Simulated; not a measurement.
# Interaction energy ladder

The pair of C₃H₉N (SMILES CN(C)C, atoms 1–13) and CS₂ (SMILES S=C=S, atoms 14–16), both closed shells, in one local arrangement (a lower one may exist), relaxed at PBE0-D4/def2-TZVP:

C1  (1.467, 0.050, -0.620)
N2  (0.082, -0.071, -0.244)
C3  (-0.573, -1.146, -0.945)
C4  (-0.624, 1.176, -0.400)
H5  (1.948, 0.826, -0.019)
H6  (1.987, -0.893, -0.434)
H7  (1.603, 0.311, -1.686)
H8  (-0.049, -2.086, -0.758)
H9  (-0.611, -0.987, -2.039)
H10  (-1.600, -1.253, -0.585)
H11  (-0.139, 1.953, 0.195)
H12  (-1.652, 1.067, -0.045)
H13  (-0.660, 1.521, -1.450)
S14  (-1.704, -0.953, 2.802)
C15  (-0.391, -0.157, 3.001)
S16  (0.916, 0.641, 3.226)
(Å)

Basis: def2-TZVPPD, with def2-QZVPPD for the basis limit; cores frozen in the correlated methods. B3LYP uses VWN-RPA correlation. Extrapolation: Hartree–Fock as exp(−7.88 √X), correlation as X^−2.97. Interaction energies count from these two fragments, frozen as in the pair, with the counterpoise correction; negative means bound.

(1) What is the interaction energy by CCSD(T) at an estimated basis limit (MP2 extrapolated from triple and quadruple zeta, plus CCSD(T) − MP2 in triple zeta)? (Judge from chemistry; the value comes from the calculation.)

(2) Which atoms make the shortest contact between the fragments?

No T1 diagnostic of these runs exceeds 0.021.

## Answers

(1) The calculation gives: -2.70 kcal/mol. Hartree–Fock alone gives 1.71 kcal/mol at the basis limit, so without correlation the pair would not bind at this distance. It counts from the two fragments frozen as in the pair.

The same quantity by other methods in triple zeta, and each one's difference from that estimate:
| method | E_int (kcal/mol) | difference |
| --- | --- | --- |
| PBE-D4 | -2.68 | 0.01 |
| revPBE-D4 | -2.15 | 0.55 |
| BLYP-D4 | -2.58 | 0.11 |
| r2SCAN-D4 | -2.40 | 0.30 |
| B97M-V | -2.48 | 0.21 |
| PBE0-D4 | -2.59 | 0.11 |
| B3LYP-D4 | -2.73 | -0.03 |
| HSE06-D4 | -2.54 | 0.16 |
| wB97X-V | -2.61 | 0.08 |
| wB97M-V | -2.68 | 0.02 |
| B2PLYP | -0.51 | 2.19 |
| HF | 1.71 | 4.41 |
| MP2 | -3.13 | -0.44 |
| CCSD | -1.64 | 1.05 |
| CCSD(T) | -2.35 | 0.34 |
Differences are method less estimate.

(2) N2 and C15, 3.28 Å apart.

Basis-set superposition shift (counterpoise-corrected less uncorrected): CCSD(T) 1.12; MP2 1.09; HF 0.09; PBE0-D4 0.09; wB97M-V 0.11 kcal/mol.

For scale, one of the runs: CCSD(T)/def2-TZVPPD, 440 basis functions, launched by `dft run in.yaml --threads 2 --pin off --events-out ev --progress --plain --max-ram 22528MiB --backend cuda --devices 0, --max-vram 18GiB`. Hardware: 2 CPU threads of an AMD EPYC 7R13 and a share of one NVIDIA H100, shared host. Wall time 36 s; peak host memory 2.2 GiB.
